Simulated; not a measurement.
Task: Numerical settings for the thorium ion Th+, [Rn] 6d1 7s2. Method: Dirac Kohn-Sham, BLYP, spin-unpolarised, spherical densities, finite nucleus; open shells fill j = l - 1/2 first; Fermi nuclear charge, rms radius 5.7848 fm; computed with a radial shooting solver on a logarithmic mesh with Libxc functionals. The defaults (mesh step 0.008 in ln r, mesh end at 40 bohr or more with all orbitals vanishing there, Anderson mixing 0.5 over 9 steps, residual threshold near 1e-9 with the energy settled to 1e-9 hartree or 1e-11 of itself, here a cap of 70 iterations) give E = -26523.164 hartree and 6d3/2 at -9.616 eV in 14 iterations. Run on one thread of a shared host, so times are rough (Intel(R) Xeon(R) Platinum 8488C): 0.2 s of CPU time, 0.2 s wall, 14 iterations on 2398 mesh points. One setting is changed at a time: mesh step in ln r 0.012; mesh step in ln r 0.02; mesh step in ln r 0.03; mesh end (bohr) 5; mesh end (bohr) 8; residual threshold 0.01; residual threshold 1e-16; mixing 1; linear mixing, mixing 0.2; linear mixing, mixing 0.5; mixing history 2; iteration cap 5. Which runs fail to converge, and which converge to a wrong energy?

Result: Not converged within the cap: residual threshold 1e-16; linear mixing, mixing 0.2; iteration cap 5. Settings that end as converged yet miss the energy by more than 1 mhartree: mesh end (bohr) 5 (+0.298 hartree); mesh end (bohr) 8 (+0.00696 hartree).
